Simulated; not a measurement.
A nudged elastic band was laid between two geometries of ClH + H4Si + Zn (8 atoms, charge 0, multiplicity 1).

Theory: RKS BLYP-D4/def2-SVP.

```json
{
  "movable images": "5",
  "climbing image": "yes",
  "spring": "5.0 eV/Å²",
  "optimiser": "quadratic models (default)",
  "start path": "through a guess of the saddle point",
  "force threshold": "0.03 eV/Å",
  "iteration limit": "60",
  "end points": "relaxed"
}
```

First end point:

```xyz
8
Properties=species:S:1:pos:R:3
Zn -2.708 -0.559 -0.717
H -0.693 -1.754 -1.044
Cl 0.522 -2.266 -1.138
H -0.242 -0.122 1.284
Si 0.584 0.909 0.577
H 0.395 2.230 1.265
H 2.032 0.530 0.613
H 0.111 1.032 -0.839
```

Last end point:

```xyz
8
Properties=species:S:1:pos:R:3
Zn -0.866 -0.118 -0.708
H -0.145 -2.912 0.354
Cl -2.073 -1.732 -1.459
H 0.408 -3.105 0.850
Si 0.447 1.664 0.103
H -0.417 2.714 0.744
H 1.430 1.177 1.129
H 1.216 2.311 -1.013
```

Question: What changes between the two ends?

Answer: Bonds broken: H2–Cl3, H4–Si5. Bonds formed: Zn1–Cl3, Zn1–Si5, H2–H4. ClH + H4Si + Zn becomes ClH3SiZn + H2.

Question: What energy profile does the band end with?

Answer: The run converged. The highest image is number 3 of 0 to 6, 1.47 eV above the first end and 2.46 eV above the last; the last end lies 1.00 eV below the first. Beside the main top the profile has a ripple of under 15 meV (maxima at images 1, 3), which may be a very shallow well or noise. Neighbouring images differ by up to 2.2 eV, so the band resolves the path poorly. A vibrational analysis at the climbing image gives one clearly imaginary mode, 606i cm⁻¹: a first-order saddle point. The orbitals stay closed-shell, which can raise the energy where a bond breaks towards radicals; this wasn't checked here.

```json
{"image": "0", "path coordinate (Å)": "0.00", "energy (eV)": "0.00", "H2–Cl3 (Å)": "1.32", "H4–Si5 (Å)": "1.50", "Zn1–Cl3 (Å)": "3.68"}
{"image": "1", "path coordinate (Å)": "2.21", "energy (eV)": "0.04", "H2–Cl3 (Å)": "1.32", "H4–Si5 (Å)": "1.50", "Zn1–Cl3 (Å)": "3.71"}
{"image": "2", "path coordinate (Å)": "4.42", "energy (eV)": "0.03", "H2–Cl3 (Å)": "1.32", "H4–Si5 (Å)": "1.50", "Zn1–Cl3 (Å)": "3.74"}
{"image": "3", "path coordinate (Å)": "6.63", "energy (eV)": "1.47", "H2–Cl3 (Å)": "1.57", "H4–Si5 (Å)": "1.80", "Zn1–Cl3 (Å)": "2.61"}
{"image": "4", "path coordinate (Å)": "8.25", "energy (eV)": "-0.75", "H2–Cl3 (Å)": "2.65", "H4–Si5 (Å)": "2.81", "Zn1–Cl3 (Å)": "2.17"}
{"image": "5", "path coordinate (Å)": "9.86", "energy (eV)": "-0.99", "H2–Cl3 (Å)": "2.94", "H4–Si5 (Å)": "4.16", "Zn1–Cl3 (Å)": "2.15"}
{"image": "6", "path coordinate (Å)": "11.47", "energy (eV)": "-1.00", "H2–Cl3 (Å)": "2.90", "H4–Si5 (Å)": "4.83", "Zn1–Cl3 (Å)": "2.15"}
```

Question: What is the geometry of the highest image?

Answer: 
```xyz
8
Properties=species:S:1:pos:R:3
Zn -1.448 -0.195 -1.285
H -0.070 -1.655 0.093
Cl -1.143 -2.655 -0.465
H 0.467 -0.805 0.205
Si 0.398 0.990 0.187
H -0.254 1.104 1.531
H 1.898 0.934 0.289
H 0.153 2.282 -0.557
```

Run time: 3.7 min on 2 threads of Arm Neoverse V1, on a shared host, peak memory 0.14 GiB.
